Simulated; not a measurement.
Ideal-gas functions of ClH4N2NbS (`[NH2][Nb]([NH2])(=[S])[Cl]`) at 600 K and 1 bar, from a frequency run at PBE0-D4/def2-TZVP.

Molar mass 192.47 g/mol, point group Cs (symmetry number 1), electronic degeneracy 1, moments of inertia 222.661, 326.489, 368.426 u Å². Harmonic wavenumbers (cm⁻¹, unscaled): 124, 146, 170, 175, 199, 212, 368, 414, 486, 515, 540, 557, 630, 705, 705, 1533, 1538, 3559, 3563, 3663, 3663.

Use S(trans) = R[1.5 ln M + 2.5 ln T − 1.1517]; rotational temperatures θ = 24.2544 K / I; S(rot) = R[ln(√π/σ · √(T³/θAθBθC)) + 1.5]; for each mode x = 1.438777 ν̃/T, S = R[x/(eˣ − 1) − ln(1 − e⁻ˣ)] and H = RT x/(eˣ − 1); 1 cm⁻¹ = 0.0119627 kJ/mol; R = 8.31446 J/(mol·K).

Task: By hand: the entropy, in J/(mol·K).

Result: Translation 189.0. Rotation: θ = 0.1089, 0.0743, 0.0658 K, giving 128.3. Vibration, mode by mode: 18.43, 17.08, 15.83, 15.60, 14.54, 14.03, 9.62, 8.71, 7.50, 7.07, 6.72, 6.50, 5.63, 4.87, 4.87, 1.01, 1.00, 0.02, 0.02, 0.01, 0.01, in all 159.1. Electronic 0.0. Sum 476.4 J/(mol·K).

Task: By hand: H − E and G − E in kJ/mol, counted from the electronic energy.

Result: Zero-point energy ½ × 23465 × 0.0119627 = 140.4; thermal vibration 47.2; translation, rotation and pV give 4 RT = 20.0. H − E = 207.6 kJ/mol, and G − E = 207.6 − 600 × 476.4/1000 = -78.2 kJ/mol.

Vibration gives 33 % of the entropy, 35.5 J/(mol·K) of it from the modes under 150 cm⁻¹: soft modes count most, and the harmonic formula is weakest for them. The sum counts one conformer and one mirror image; others add a mixing term.

Wall times of runs on this molecule (9 atoms): PBE0-D4/def2-TZVP relaxation, 15 s; PBE0-D4/def2-TZVP vibrational analysis, 85 s. They ran on 4 threads of Intel Xeon 6975P-C. The hosts were shared, and the program was a development build.
